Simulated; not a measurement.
Reactions of C6H10 (`CC#CCCC`).

Calculated with an electronic-structure code (gas phase, PBE0-D4/def2-TZVP geometries, no zero-point term in ΔE). CBS: MP2 limit from def2 TZ/QZ plus the TZ coupled-cluster correction, frozen cores. This one scheme is used for every species. DFT in def2-TZVPP. B3LYP here is the variant with VWN-RPA as its local correlation; programs differ in this. Elements past krypton have def2 core potentials. For As, Br, Ge, Se, Sn outer-core shells are correlated without core-valence functions, which leaves a few kJ/mol of doubt a bond. Scalar relativity is left out up to krypton. Each species was taken in one conformer, which may not be the lowest.

```tsv
reaction	r2SCAN-D4 (kJ/mol)	B3LYP-D4 (kJ/mol)	CCSD/CBS(def2) (kJ/mol)	PBE-D4 (kJ/mol)	CCSD(T)/CBS(def2) (kJ/mol)
`CC#CCCC` + `C[S][AlH2]` → `CCC[S][AlH2]` + `CC#CC`	-7	-6	-6	-7	-6
`CC#CCCC` + `O[SiH3]` → `CCCO[SiH3]` + `C#CC`	61	57	60	63	60
`CC#CCCC` + `CC(=O)O` → `COC(C)=O` + `CC#CCC`	42	39	45	43	45
`CC#CCCC` + `CC(=O)[SeH]` → `C[Se]C(C)=O` + `CC#CCC`	2	1	4	0	3
`CC#CCCC` + `N[AsH2]` → `CC[AsH]N` + `CC#CC`	-20	-20	-19	-20	-20
`CC#CCCC` + `[CH3][Ge]([OH])([OH])[Cl]` → `C[O][Ge]([CH3])([OH])[Cl]` + `C#CCCC`	76	71	73	78	72
`CC#CCCC` + `FC(F)F` → `CC#CC(F)(F)F` + `CCC`	11	16	20	13	19
`CC#CCCC` + `[OH][SnH2][Br]` → `C[O][SnH2][Br]` + `C#CCCC`	79	74	75	80	74
```

Largest T1 diagnostic: 0.015, for `CC(=O)O`.

Wall times of runs on species here: PBE0-D4/def2-TZVP vibrational analysis (17 runs), 11 s to 3.1 min each. They ran on 2 to 4 threads of various AMD EPYC, Arm Neoverse and Intel Xeon processors (where recorded), plus one NVIDIA H100 GPU for one of the runs. Some shared hosts and GPUs; development build.
